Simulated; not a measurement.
Species: Rh, charge 0, multiplicity 4.

Wanted: ionisation energy (to the triplet state of charge +1; each state is the SCF solution reached for its spin), in eV. Cores are frozen in MP2, double hybrids, RPA and coupled cluster. Open shells: UHF or UKS. Spin-orbit coupling is left out. Frozen are the shells of the preceding noble gas and the d and f shells that filled before the atom's block. Elements after Kr use the def2 effective core potentials (scalar-relativistic). CBS(X,Y): correlation extrapolated as X^-3; Hartree-Fock from the larger set. The bracket is a focal-point correction in the basis named.

```
level                                                          program  ionisation energy (eV)
-------------------------------------------------------------  -------  ----------------------
HF/def2-TZVPPD                                                 unnamed                    6.31
HF/def2-QZVPPD                                                 unnamed                    6.31
SVWN5/def2-TZVPD                                               unnamed                    8.19
PBE/def2-TZVPD                                                 unnamed                    7.88
r2SCAN/def2-TZVPD                                              unnamed                     [?]
CAM-B3LYP/def2-TZVPD                                           unnamed                    7.57
wB97M-V/def2-TZVPD                                             unnamed                    7.14
MP2/def2-SVPD                                                  unnamed                    6.92
RI-MP2/def2-QZVPPD                                             unnamed                     [?]
SCS-MP2/def2-SVPD                                              unnamed                    6.78
CCSD/def2-QZVPPD                                               unnamed                    7.19
CCSD(T)/def2-SVPD                                              unnamed                     [?]
CCSD(T)/def2-TZVPPD                                            unnamed                     [?]
RI-MP2/CBS(def2-TZVPPD,def2-QZVPPD)+[CCSD(T)-MP2]/def2-QZVPPD  unnamed                     [?]
CCSD(T)/CBS(def2-TZVPPD,def2-QZVPPD)                           unnamed                    7.37
```

Question: Complete the blanks.

Answer: 
- r2SCAN/def2-TZVPD, ionisation energy (eV): 7.80
- RI-MP2/def2-QZVPPD, ionisation energy (eV): 7.27
- CCSD(T)/def2-SVPD, ionisation energy (eV): 6.97
- CCSD(T)/def2-TZVPPD, ionisation energy (eV): 7.15
- RI-MP2/CBS(def2-TZVPPD,def2-QZVPPD)+[CCSD(T)-MP2]/def2-QZVPPD, ionisation energy (eV): 7.36

The program is a first-principles code.
